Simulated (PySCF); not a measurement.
Ge(H)2(Cl)(Et) (C₂H₇ClGe), SMILES [CH2](C)[GeH2][Cl].

Geometry optimised at PBE0-D3(BJ)/def2-SVP. Other conformers were not sampled.

Two levels are set side by side: PBE/def2-TZVP (PySCF) and B3LYP/def2-TZVP (PySCF). Same geometry, gas phase. Differences are taken from unrounded values.

| quantity | B3LYP |
|---|---|
| orbital gap (eV) | 7.86 |
| highest occupied level (eV) | -8.04 |
| lowest empty level (eV) | -0.18 |
| dipole moment (D) | 2.49 |
| mean polarisability (bohr³) | 66.9 |

Q: What does PBE give, and how far is it from B3LYP? (An estimate is asked for; the answer gives what the named calculation found.)

A: 
| quantity | PBE | PBE minus B3LYP |
|---|---|---|
| orbital gap (eV) | 6.13 | -1.72 |
| highest occupied level (eV) | -6.98 | 1.06 |
| lowest empty level (eV) | -0.84 | -0.66 |
| dipole moment (D) | 2.42 | -0.07 |
| mean polarisability (bohr³) | 68.5 | 1.7 |

Without exact exchange PBE keeps part of each electron's self-repulsion, which lifts occupied levels and narrows the gap. Differences between two approximate levels are no errors against the true value.

Rough cost on one machine, each run with all the roots and properties that it gave: B3LYP against PBE within a factor of 2.
